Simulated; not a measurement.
Results of a calculation; reference values are marked as such.
Species: H. Configuration: 1s1 (the NIST ground configuration).

Level of theory: scalar-relativistic Kohn-Sham, revPBE, spin-polarised, spherical densities, point nucleus; open shells are filled with parallel spins first (a radial shooting solver on a logarithmic mesh with Libxc functionals).

Energy parts (hartree):
part                    energy
total                 -0.50453
kinetic                0.49935
electron-nucleus      -0.99874
Hartree                0.30845
exchange-correlation  -0.31359

Orbitals (lengths in bohr, moments of r in powers of bohr; <r^-3> diverges for s and p1/2):
orbital  occ.  eigenvalue (hartree)    <r>  <r^-3>  <r^2>
1s up       1              -0.28033  1.534       -  3.209

The highest occupied level is 1s up at -7.628 eV. Summed over all electrons, <r^2> = 3.209 bohr^2, which gives a Langevin (diamagnetic) susceptibility term of -2.54 x 10^-6 cm^3/mol.

The run behind this needed 0.03 s of wall time on one thread (processor not recorded).
